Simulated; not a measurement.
Reactions of `[F][In]([F])[O][SiH3]`.

Computed with an electronic-structure code on PBE0-D4/def2-TZVP structures; ΔE is electronic, products minus reactants. CBS: MP2 limit from def2 TZ/QZ plus the TZ coupled-cluster correction, frozen cores. Elements past krypton have def2 core potentials. For I, In, Sb, Se, Te outer-core shells are correlated without core-valence functions, which leaves a few kJ/mol of doubt a bond. Scalar relativity is left out up to krypton. Each species was taken in one conformer, which may not be the lowest.

Order these by ΔE at CCSD(T)/CBS, lowest first. (An estimate is asked.)
A. `[F][In]([F])[O][SiH3]` + `N=C(O)[SiH3]` → `N=C([SiH3])O[SiH3]` + `[OH][In]([F])[F]`
B. `[F][In]([F])[O][SiH3]` + `C[SeH]` → `C[Se][In]([F])[F]` + `O[SiH3]`
C. `[F][In]([F])[O][SiH3]` + `[OH][SbH2]` → `[OH][In]([F])[F]` + `[SiH3][O][SbH2]`
D. `[F][In]([F])[O][SiH3]` + `C[SiH2][TeH]` → `C[SiH2][Te][SiH3]` + `[OH][In]([F])[F]`
E. `[F][In]([F])[O][SiH3]` + `N[SiH2]O[SiH3]` → `[SiH3]N[SiH2]O[SiH3]` + `[OH][In]([F])[F]`
F. `[F][In]([F])[O][SiH3]` + `CC(N)O` → `CC(O)N[SiH3]` + `[OH][In]([F])[F]`
G. `[F][In]([F])[O][SiH3]` + HI → `[F][In]([F])[I]` + `O[SiH3]`

G (-26.5 kcal/mol), B (-19.9 kcal/mol), C (-0.4 kcal/mol), A (+3.4 kcal/mol), D (+7.5 kcal/mol), E (+9.9 kcal/mol), F (+12.6 kcal/mol).

Largest T1 diagnostic: 0.018, for `[OH][In]([F])[F]`.

Wall times of runs on species here (2 to 14 atoms): PBE0-D4/def2-TZVP relaxation (17 runs), 2 s to 4 min each on 2 to 4 threads, plus one NVIDIA H100 GPU for one of the runs; PBE0-D4/def2-TZVP vibrational analysis (14 runs), 3.6 s to 2.9 min each on 2 to 4 threads. They ran on various AMD EPYC, Arm Neoverse and Intel Xeon processors (where recorded). Some hosts and some GPUs were shared, so the times are rough. The program was a development build.
